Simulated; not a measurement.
Reaction (substitution at a C–C bond): `CCC(C(C)=O)C(C)=O` + `BO` → `BOCC` + `CC(=O)CC(C)=O`

Calculated with an electronic-structure code (gas phase, PBE0-D4/def2-TZVP geometries, no zero-point term in ΔE). CBS: MP2 limit from def2 TZ/QZ plus the TZ coupled-cluster correction, frozen cores. This one scheme is used for every species. DFT in def2-TZVPP. One conformer a species, not always the lowest.

`CCC(C(C)=O)C(C)=O`:

Cartesian coordinates in Å:
```
C 1.812 0.930 1.437
C 1.233 -0.275 0.717
C -0.242 -0.104 0.378
C -0.532 1.015 -0.624
C 0.379 1.125 -1.812
O -1.485 1.737 -0.472
C -0.837 -1.370 -0.235
C -2.285 -1.621 0.063
O -0.175 -2.097 -0.933
H 1.281 1.124 2.372
H 1.745 1.840 0.833
H 2.865 0.773 1.679
H 1.792 -0.495 -0.195
H 1.337 -1.165 1.344
H -0.820 0.152 1.270
H 0.559 0.141 -2.251
H -0.059 1.801 -2.544
H 1.352 1.517 -1.500
H -2.864 -0.706 -0.085
H -2.667 -2.428 -0.559
H -2.390 -1.892 1.118
```

`BO`:

```xyz
5

B    -0.270   -0.067   -0.316
O     0.152    0.435    0.862
H    -1.383    0.214   -0.654
H     0.451   -0.763   -0.979
H     1.050    0.181    1.087
```

`BOCC`:

Cartesian coordinates in Å:
```
B 0.100 -1.962 -0.115
O -0.304 -0.865 0.537
C -0.573 0.359 -0.133
C 0.403 1.421 0.310
H 0.311 -2.939 0.543
H 0.237 -1.941 -1.311
H -0.523 0.203 -1.216
H -1.597 0.646 0.125
H 0.366 1.550 1.393
H 1.423 1.152 0.029
H 0.158 2.376 -0.160
```

`CC(=O)CC(C)=O`:

Cartesian coordinates in Å:
```
C -2.142 -0.539 -0.285
C -1.120 0.475 0.130
O -1.228 1.158 1.117
C 0.120 0.566 -0.748
C 1.135 -0.427 -0.196
C 2.045 0.095 0.873
O 1.153 -1.568 -0.583
H -2.606 -0.221 -1.224
H -2.905 -0.646 0.483
H -1.653 -1.496 -0.484
H 0.503 1.585 -0.693
H -0.107 0.284 -1.776
H 1.461 0.625 1.631
H 2.731 0.827 0.436
H 2.613 -0.718 1.319
```

| level | ΔE (kJ/mol) |
| --- | --- |
| ωB97M-V | 38.7 |
| SCS-MP2/def2-QZVPP | 41.1 |
| MP2/CBS(def2) | 49.5 |
| CCSD/CBS(def2) | 39.1 |

(1) What does CCSD(T)/CBS give? (Estimate.)

Largest T1 diagnostic among the species: 0.015.

Answers

(1) The program gave: +42.0 kJ/mol. The listed levels differ from it by -3.3, -0.9, 7.5, -2.9 kJ/mol.

The D4 term adds +12.3 kJ/mol with B3LYP and +7.4 kJ/mol with PBE0; it sums over pairs of atoms, weighted by their polarisabilities, and B3LYP, whose exchange is more repulsive, gets the larger term. In def2-TZVPP, CCSD(T) changes the Hartree–Fock value by +24.7 kJ/mol (the triples alone add +2.9 kJ/mol) and MP2 changes it by +32.2 kJ/mol. From PBE to PBE0 (25 % exact exchange), in def2-TZVPP and without D4, ΔE moves by +4.4 kJ/mol.

B3LYP here is the variant with VWN-RPA as its local correlation; programs differ in this.

CCSD(T)/CBS has its own doubt, a few kJ/mol and more with outer-core shells, so smaller differences from it don't rank the levels.

Wall-clock times of runs on species here (5 to 21 atoms): PBE0-D4/def2-TZVPP single point (4 runs), 0.65 to 16 s each on 2 to 5 threads, plus one NVIDIA H100 GPU for 2 of the runs; B97M-V/def2-TZVPP single point (3 runs), 2.5 to 16 s each on 2 to 5 threads, plus one NVIDIA H100 GPU for one of the runs; MP2/def2-QZVPP single point (3 runs), 4.6 to 16 s each on 2 to 5 threads, plus one NVIDIA H100 GPU for 2 of the runs; PBE0-D4/def2-TZVP relaxation (4 runs), 3.9 to 57 s each on 2 to 5 threads, plus one NVIDIA H100 GPU for 2 of the runs; CCSD(T)/def2-QZVPP single point, 37 s on 2 threads; PBE0-D4/def2-TZVP vibrational analysis (2 runs), 13 to 76 s each on 2 to 4 threads. They ran on AMD EPYC 7R13 or Arm Neoverse V1 (where recorded). Some hosts and some GPUs were shared, and the program was a development build.
